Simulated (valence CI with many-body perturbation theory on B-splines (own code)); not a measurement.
## Which ion has this spectrum?

A relativistic CI+MBPT calculation for an atom or ion with 73 electrons gives these levels (cm⁻¹):

| J | Parity | E | g |
| --- | --- | --- | --- |
| 5/2 | even | 0 | 1.27 |
| 5/2 | even | 152718 | 1.34 |
| 7/2 | even | 178623 | 1.17 |
| 3/2 | even | 181924 | 1.15 |
| 11/2 | even | 185176 | 1.10 |
| 9/2 | even | 194474 | 1.14 |
| 5/2 | even | 201628 | 1.13 |
| 1/2 | even | 209230 | 1.75 |
| 7/2 | even | 211037 | 1.07 |
| 3/2 | even | 248597 | 0.80 |
| 5/2 | even | 329303 | 1.33 |
| 7/2 | even | 348874 | 1.22 |
| 11/2 | even | 353245 | 1.10 |
| 9/2 | even | 355971 | 1.15 |

The energies are calculated, and their last digits are not significant.

Q: Which is it?
A. Sg33+
B. Lr30+
C. Fm27+
D. Db32+

A: B. Lr30+, ground level (5d3/2^4 5d5/2) J=5/2.

Cost: the calculation behind this needed 15 min (wall time) on one thread of Intel Xeon at 2.3 GHz. The host was shared with other jobs, which can slow a run.
